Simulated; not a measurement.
C$_{2}$H$_{3}$BrFN (`N=C(Br)CF`) at its PBE0-D4/def2-TZVP geometry, where that method's forces vanish. The species carries charge 0 and has multiplicity 1.

| atom | x (Å) | y (Å) | z (Å) |
| --- | --- | --- | --- |
| N1 | 1.182 | -0.803 | 0.661 |
| C2 | 0.114 | -0.194 | 0.463 |
| Br3 | -1.199 | 0.181 | 1.822 |
| C4 | -0.234 | 0.378 | -0.880 |
| F5 | -1.542 | 0.147 | -1.209 |
| H6 | 1.328 | -1.082 | 1.627 |
| H7 | -0.065 | 1.460 | -0.860 |
| H8 | 0.416 | -0.088 | -1.624 |

**Question.** For each bond, give half the difference of the two atoms' forces along it (eV/Å; positive pushes the atoms apart) under PBE-D4, r2SCAN-D4, B3LYP-D4, ωB97M-V in def2-TZVPP. (Best estimate.)

**Answer.** The calculation gave: 
| bond | length (Å) | PBE-D4 | r2SCAN-D4 | B3LYP-D4 | ωB97M-V |
| --- | --- | --- | --- | --- | --- |
| N1–C2 | 1.245 | 0.61 | 0.18 | 0.03 | 0.04 |
| N1–H6 | 1.017 | 0.14 | -0.05 | -0.07 | -0.04 |
| C2–Br3 | 1.926 | 0.18 | 0.22 | 0.30 | -0.05 |
| C2–C4 | 1.501 | -0.26 | -0.10 | -0.03 | 0.11 |
| C4–F5 | 1.368 | 0.53 | 0.32 | 0.42 | 0.30 |
| C4–H7 | 1.095 | 0.09 | -0.06 | -0.14 | -0.16 |
| C4–H8 | 1.092 | 0.08 | -0.07 | -0.16 | -0.17 |

B3LYP here is the variant with VWN-RPA as its local correlation; programs differ in this.

Program: an electronic-structure code.

Wall times of runs on this molecule (8 atoms): PBE-D4/def2-TZVPP single point, 1.5 s; PBE0-D4/def2-TZVPP single point, 1.9 s; r2SCAN-D4/def2-TZVPP single point, 2.8 s; B97M-V/def2-TZVPP single point, 5 s; PBE0-D4/def2-TZVP relaxation, 24 s; PBE0-D4/def2-TZVP vibrational analysis, 79 s. They ran on 4 threads of AMD EPYC 7R13. The hosts were shared, so the times are rough. The program was a development build.
